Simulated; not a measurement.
Reactions of CH4BrFSi, SMILES `FC([SiH3])Br`.

Isolated molecules relaxed with PBE0-D4/def2-TZVP; ΔE leaves out vibrations. CCSD(T)/CBS is the MP2 limit (def2-TZVPP, def2-QZVPP) plus CCSD(T) − MP2 in def2-TZVPP, frozen cores. This one scheme is used for every species. Functionals use def2-TZVPP. No spin–orbit coupling; open shells (•) take unrestricted orbitals. For Br outer-core shells are correlated without core-valence functions, which leaves a few kJ/mol of doubt a bond. Scalar relativity is left out up to krypton. One conformer a species, not always the lowest.

```tsv
reaction	CCSD(T)/CBS(def2) (kJ/mol)
`FC([SiH3])Br` + `CB(N)[SiH3]` → `NB([SiH3])C[SiH3]` + `FCBr`	?
`FC([SiH3])Br` + `C#C[SiH2]S` → `C#C[SiH2]S[SiH3]` + `FCBr`	-83
`FC([SiH3])Br` + HCl → `FC(Cl)Br` + SiH₄	52
`FC([SiH3])Br` + silanol → `FC([SiH3])O[SiH3]` + HBr	?
`FC([SiH3])Br` → `F[CH]Br`• + `[SiH3]`•	359
`FC([SiH3])Br` → `[CH]F` + `[SiH3]Br`	237
```

(1) Fill in the missing values. (An estimate is asked.)

Largest T1 diagnostic: 0.018, for `[CH]F`.

## Answers

(1) The calculation gave: `FC([SiH3])Br` + `CB(N)[SiH3]` → `NB([SiH3])C[SiH3]` + `FCBr`: -23.5 kJ/mol; `FC([SiH3])Br` + silanol → `FC([SiH3])O[SiH3]` + HBr: +9.7 kJ/mol.

Wall times of runs on species here (2 to 15 atoms): PBE0-D4/def2-TZVPP single point (16 runs), 0.2 to 5 s each; CCSD(T)/def2-TZVPP single point (16 runs), 0.25 s to 12 min each. They ran on 2 to 4 threads of various AMD EPYC and Arm Neoverse processors (where recorded). Some hosts were shared with other jobs. The program was a development build.
